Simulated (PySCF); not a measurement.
One of the candidates below gave these computed data.

All candidates are C5H3F2N.

- Triplet: lowest triplet excitation (Tamm–Dancoff): 4.28 eV [TDA CAM-B3LYP/def2-SVPD]
- 13C NMR: chemical shifts (computed TMS as zero) by class: 175.1 (2 C), 153.9 (1 C), 112.7 (2 C) ppm [GIAO B3LYP/pcSseg-2]
- Valence photoelectron: vertical ionisation energy: 9.87 eV [ΔSCF CAM-B3LYP/def2-SVPD]
- NMR, other nuclei: isotropic shieldings of nuclei other than C and H, by class: -25 (1 N), 239 (2 F) ppm [GIAO B3LYP/pcSseg-2]
- Dipole: 3.87 D [CAM-B3LYP/def2-SVPD]
- Polarisability: 62.7 au [CAM-B3LYP/def2-SVPD]
- Rotational structure: rotational constants A, B, C: 3.762, 1.910, 1.267 GHz [PBE0-D3(BJ)/def2-SVP]
- UV, first state: lowest singlet excitation: 5.46 eV (227 nm, f = 0.074) [TDDFT CAM-B3LYP/def2-SVPD]

Gas-phase values; electronic properties from PySCF, density fitting. Levels stand in brackets. Isolated species at its PBE0-D3(BJ)/def2-SVP geometry, gas phase. NMR classes are plain means over equivalent atoms (diastereotopic ones count apart unless rotation or inversion swaps them), as if these changed places fast.

Question: Which candidate is it?
A. `Fc1ccnc(F)c1` (2,4-difluoropyridine)
B. `Fc1ccc(F)nc1` (2,5-difluoropyridine)
C. `Fc1cccc(F)n1` (2,6-difluoropyridine)
D. `Fc1cncc(F)c1` (3,5-difluoropyridine)

Answer: C. It is `Fc1cccc(F)n1`. Numbering: `[F:1][c:2]1[cH:3][cH:4][cH:5][c:6]([F:7])[n:8]1`. Its formula, C5H3F2N, gives 4 degrees of unsaturation: 1 ring and 3 π bonds in the structure found (Kekulé form). 5 carbons fall into 3 classes; from least to most shielded: aromatic C–F carbon [C2/C6] (175.1 ppm, 2 C), aromatic CH carbon [C4] (153.9 ppm), aromatic CH carbon [C3/C5] (112.7 ppm, 2 C). The other shieldings belong to: -25 ppm, pyridine-type nitrogen [N8]; 239 ppm, aryl fluorine [F1/F7]. The first electron is taken from the HOMO, whose largest Löwdin shares are 0.21 on each of 2 atoms of one kind (aromatic CH carbon) and 0.15 on each of 2 atoms of one kind (aromatic C–F carbon). The optimised geometry has point group C2v and is an asymmetric top.

The others, at the same levels:
- `Fc1ccnc(F)c1` fails: it has 5 carbon classes against 3; its computed 13C shifts are 185.5 (1 C), 178.1 (1 C), 160.3 (1 C), 116.8 (1 C), 104.1 (1 C) ppm, lowest singlet excitation is 5.66 eV (219 nm, f = 0.031) (against 5.46 eV) and vertical ionisation energy is 10.16 eV (against 9.87 eV).
- `Fc1cncc(F)c1` fails: its computed lowest singlet excitation is 5.08 eV (244 nm, f = 0.004) (against 5.46 eV) and dipole moment is 0.90 D (against 3.87 D).
- `Fc1ccc(F)nc1` fails: its computed lowest singlet excitation is 5.27 eV (235 nm, f = 0.077) (against 5.46 eV), lowest triplet excitation (Tamm–Dancoff) is 4.01 eV (against 4.28 eV) and rotational constant A is 5.881 GHz (against 3.762 GHz).

Wall times with 11 atoms in the input: B3LYP/pcSseg-2 NMR shielding (2 runs), 48 to 76 s each; PBE0-D3(BJ)/def2-SVP geometry optimisation (2 runs), 88 to 90 s each; TDDFT CAM-B3LYP/def2-SVPD (4 runs), 1.8 to 3.4 min each. They ran on one thread (processor not recorded). This isn't a like-for-like benchmark.
